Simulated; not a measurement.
Coupled-cluster run, CH$_{7}$AsBNO.

```yaml
crystal:
  periodic: [false, false, false]
  atoms:
    - {symbol: B, position_ang: [-0.882598, -0.488599, 0.793191]}
    - {symbol: C, position_ang: [-0.856201, 0.808813, -0.217536]}
    - {symbol: As, position_ang: [1.017381, 0.992004, 0.218536]}
    - {symbol: N, position_ang: [0.680406, -0.921251, 0.502329]}
    - {symbol: O, position_ang: [1.863793, 0.911665, -1.351888]}
    - {symbol: H, position_ang: [-0.888898, -0.141838, 1.958802]}
    - {symbol: H, position_ang: [-1.656871, -1.386175, 0.564787]}
    - {symbol: H, position_ang: [-0.988378, 0.558850, -1.276269]}
    - {symbol: H, position_ang: [-1.460398, 1.680376, 0.027928]}
    - {symbol: H, position_ang: [1.194956, -1.381514, 1.243037]}
    - {symbol: H, position_ang: [0.810125, -1.445063, -0.357331]}
    - {symbol: H, position_ang: [1.243582, 0.757533, -2.071687]}
basis:
  gaussian: {orbitals: def2-SVP}
correlation: {method: ccsd_t}
```

```sh
$ dft run in.yaml --threads 4 --pin off --events-out ev --progress --plain --max-ram 10444MiB
```

Output of the program, abridged:

```
Functional definition: HF
1242 factors; integrals over basis functions are off by at most 1.2e-3 eV
mean field evaluation 1: about -66111.3578 eV, gradient 4.2e1 eV
mean field evaluation 2: about -66111.4313 eV, gradient 4.2e1 eV
mean field evaluation 4: about -66115.7544 eV, gradient 4.2e0 eV
mean field evaluation 8: about -66115.8197 eV, gradient 1.3e-1 eV
mean field evaluation 16: about -66115.7265 eV, gradient 1.2e0 eV
mean field -66115.81978700 eV, -2429.7115622601 hartree, gradient 5.6e-6 eV, S^2 0.000000; 0 other end points of the search recorded, 0 dependent functions left out
13 core orbitals not correlated: weight in the atoms' cores, before any rotation towards them, 1.000 or more for the frozen orbitals, at most 0.000 for the correlated occupied ones
reference -66115.81978700 eV, -2429.7115622601 hartree; 20, 20 occupied and 90, 90 virtual orbitals, 1242 factors
second order -22.80786033 eV of doubles, -0.00000000 eV of singles
cycle   1  -23.12589966 eV  change   -3.2e-1 eV  update   1.1e-1
cycle   2  -23.74356501 eV  change   -6.2e-1 eV  update   3.2e-2
cycle   3  -23.87221612 eV  change   -1.3e-1 eV  update   1.7e-2
cycle   4  -23.86600214 eV  change    6.2e-3 eV  update   4.1e-3
cycle   5  -23.86568643 eV  change    3.2e-4 eV  update   2.0e-3
cycle   6  -23.86619692 eV  change   -5.1e-4 eV  update   5.9e-4
cycle   7  -23.86579616 eV  change    4.0e-4 eV  update   2.3e-4
cycle   8  -23.86574066 eV  change    5.5e-5 eV  update   7.4e-5
cycle   9  -23.86574675 eV  change   -6.1e-6 eV  update   2.9e-5
perturbative correction -0.71483557 eV, -0.0262697227 hartree
Total energy: -66140.40036932 eV, -2430.6148819990 hartree
```

Hardware: 4 threads of an Intel Xeon Platinum 8488C on a shared host. Wall time 8 s, peak host memory 0.79 GiB.

Correlation energy per correlated electron: -0.615 eV. T1 diagnostic: 0.0112.
